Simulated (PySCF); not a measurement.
The PySCF input:
```python
from pyscf import gto, scf, solvent

mol = gto.M(
    atom='''
B    -0.00000000   -0.00000000   -0.64034455
F     0.00000000    0.00000000    0.55728834
H    -0.00000000   -0.00000000   -1.81387235
''',
    basis='def2-tzvp',
    charge=1,
    verbose=4,
)

mf = scf.RHF(mol)
mf = mf.PCM()
mf.with_solvent.method = 'IEF-PCM'
mf.with_solvent.eps = 46.826
mf.kernel()
```

Task: Estimate the Mulliken (on the basis functions themselves) charges in atom order that HF/def2-TZVP, IEF-PCM(dimethylsulfoxide) run with PySCF returns for this input.

Result: B1 0.75, F2 -0.04, H3 0.29

Task: Estimate the HOMO energy that HF/def2-TZVP, IEF-PCM(dimethylsulfoxide) returns for this input.

Result: -20.41 eV

Task: What is the computed number of basis functions (HF/def2-TZVP, IEF-PCM(dimethylsulfoxide))?

Result: 68

Task: Give the total energy at the level HF/def2-TZVP, IEF-PCM(dimethylsulfoxide).

Result: -124.5748 Eh

Task: Give the HOMO-LUMO gap at the level HF/def2-TZVP, IEF-PCM(dimethylsulfoxide).

Result: 21.09 eV

Task: Give the nuclear repulsion energy at the level HF/def2-TZVP, IEF-PCM(dimethylsulfoxide).

Result: 24.1466 Eh
